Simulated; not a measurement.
Reactions of `[Cl][InH][GeH3]`.

Gas-phase electronic energies from the program, PBE0-D4/def2-TZVP geometries. CCSD(T)/CBS adds triple-zeta CCSD(T) − MP2 to the extrapolated MP2 energy (def2 sets, frozen cores). This one scheme is used for every species, atoms too. DFT in def2-TZVPP. B3LYP here is the variant with VWN-RPA as its local correlation; programs differ in this. No spin–orbit coupling; open shells (•) take unrestricted orbitals. Spin–orbit coupling would lower the free atoms: a little for Cl; clearly for Ge; strongly for In. Elements past krypton have def2 core potentials. For Ge, In outer-core shells are correlated without core-valence functions, so the limit isn't a true one: a few kJ/mol of doubt a bond, and 10 to 20 or more in all where bonds break to atoms. Scalar relativity is left out up to krypton. One conformer a species, not always the lowest.

| reaction | r2SCAN-D4 (kcal/mol) | ωB97X-V (kcal/mol) | B3LYP-D4 (kcal/mol) | HF/CBS(def2) (kcal/mol) | CCSD(T)/CBS(def2) (kcal/mol) |
| --- | --- | --- | --- | --- | --- |
| `[Cl][InH][GeH3]` + H₂O → `[OH][InH][Cl]` + GeH₄ | 4.5 | 3.8 | 5.5 | 3.6 | 5.6 |
| `[Cl][InH][GeH3]` → `[GeH3]`• + `[Cl][InH]`• | 57.8 | 64.3 | 57.7 | 41.2 | 65.4 |
| `[Cl][InH][GeH3]` + `S[SiH2]Cl` → `Cl[SiH2][S][GeH3]` + `[Cl][InH2]` | 2.3 | 1.5 | 3.0 | 1.3 | 2.8 |
| `[Cl][InH][GeH3]` → Cl• + Ge• + 4 H• + In• | 398.6 | 402.1 | 389.6 | 292.4 | 400.6 |
| `[Cl][InH][GeH3]` + `CC(C)NB(F)Cl` → `CC(C)[NH][InH][Cl]` + `F[B](Cl)[GeH3]` | 43.1 | 42.3 | 44.2 | 47.5 | 40.4 |
| `[Cl][InH][GeH3]` + `N=CBO` → `OB/C=[N]/[GeH3]` + `[Cl][InH2]` | 17.4 | 16.3 | 17.1 | 13.7 | 17.9 |
| `[Cl][InH][GeH3]` + `C1CO1` → `[GeH3][CH]1CO1` + `[Cl][InH2]` | 19.0 | 17.7 | 19.5 | 19.3 | 19.0 |
| `[Cl][InH][GeH3]` + H–F → `[F][InH][GeH3]` + HCl | 12.1 | 11.9 | 12.1 | 14.2 | 13.7 |
| `[Cl][InH][GeH3]` + H–F → `[F][InH][Cl]` + GeH₄ | -2.6 | -3.6 | -1.6 | -5.9 | -0.2 |
| `[Cl][InH][GeH3]` + HCl → `[Cl][InH][Cl]` + GeH₄ | -14.9 | -15.7 | -14.1 | -20.1 | -14.1 |

Largest T1 diagnostic: 0.018, for `[Cl][InH]`•.

Wall-clock times of runs on species here (2 to 15 atoms): PBE0-D4/def2-TZVPP single point (21 runs), 0.15 to 12 s each on 2 to 4 threads, plus one NVIDIA H100 GPU for 2 of the runs; PBE0-D4/def2-TZVP vibrational analysis (17 runs), 0.8 s to 3.1 min each on 2 to 4 threads. They ran on various AMD EPYC, Arm Neoverse and Intel Xeon processors (where recorded). Some hosts and some GPUs were shared, so the times are rough. The program was a development build.
